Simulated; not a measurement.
Program: an electronic-structure code. Geometries: PBE0-D4/def2-TZVP. ΔE: electronic, gas phase. CBS: MP2 limit from def2 TZ/QZ plus the TZ coupled-cluster correction, frozen cores. This one scheme is used for every species. DFT in def2-TZVPP. B3LYP here is the variant with VWN-RPA as its local correlation; programs differ in this. For Ga outer-core shells are correlated without core-valence functions, which leaves a few kJ/mol of doubt a bond. Scalar relativity is left out up to krypton. One conformer a species, not always the lowest.

`CO[SiH](N)[SiH3]` + `[CH3][GaH][SH]` → `[CH3][Ga]([SiH3])[SH]` + `CO[SiH2]N`  (formal exchange of groups at the Si–Si bond)

```json
{"level": "PBE0-D4", "ΔE (kJ/mol)": "-25.6", "difference from CCSD(T)/CBS": "4.6"}
{"level": "ωB97X-V", "ΔE (kJ/mol)": "-24.7", "difference from CCSD(T)/CBS": "5.5"}
{"level": "B3LYP", "ΔE (kJ/mol)": "-31.7", "difference from CCSD(T)/CBS": "-1.5"}
{"level": "CCSD/def2-TZVPP", "ΔE (kJ/mol)": "-30.9", "difference from CCSD(T)/CBS": "-0.7"}
{"level": "CCSD(T)/def2-TZVPP", "ΔE (kJ/mol)": "-30.3", "difference from CCSD(T)/CBS": "-0.1"}
{"level": "HF/def2-QZVPP", "ΔE (kJ/mol)": "-32.2", "difference from CCSD(T)/CBS": "-2.0"}
{"level": "MP2/def2-QZVPP", "ΔE (kJ/mol)": "-32.6", "difference from CCSD(T)/CBS": "-2.4"}
{"level": "SCS-MP2/def2-QZVPP", "ΔE (kJ/mol)": "-32.3", "difference from CCSD(T)/CBS": "-2.1"}
{"level": "MP2/CBS(def2)", "ΔE (kJ/mol)": "-32.7", "difference from CCSD(T)/CBS": "-2.5"}
{"level": "CCSD/CBS(def2)", "ΔE (kJ/mol)": "-30.9", "difference from CCSD(T)/CBS": "-0.7"}
{"level": "CCSD(T)/CBS", "ΔE (kJ/mol)": "-30.2", "difference from CCSD(T)/CBS": "0"}
```

Largest T1 diagnostic among the species: 0.013.

The D4 term adds +3.4 kJ/mol with B3LYP and +1.9 kJ/mol with PBE0; it sums over pairs of atoms, weighted by their polarisabilities, and B3LYP, whose exchange is more repulsive, gets the larger term.

CCSD(T)/CBS has its own doubt, a few kJ/mol and more with outer-core shells, so smaller differences from it don't rank the levels.

Wall-clock times of runs on species here (8 to 14 atoms): PBE0-D4/def2-TZVPP single point (4 runs), 2.2 to 3.9 s each on 2 to 4 threads, plus one NVIDIA H100 GPU for one of the runs; CCSD(T)/def2-QZVPP single point, 20 s on one NVIDIA H100 GPU, with 2 threads; CCSD(T)/def2-TZVPP single point (4 runs), 3.6 s to 2.3 min each on 2 to 4 threads, plus one NVIDIA H100 GPU for 2 of the runs; PBE0-D4/def2-TZVP vibrational analysis, 2 min on 2 threads. They ran on AMD EPYC 7R13 or Arm Neoverse V2 (where recorded). Some hosts and some GPUs were shared with other jobs. The program was a development build.
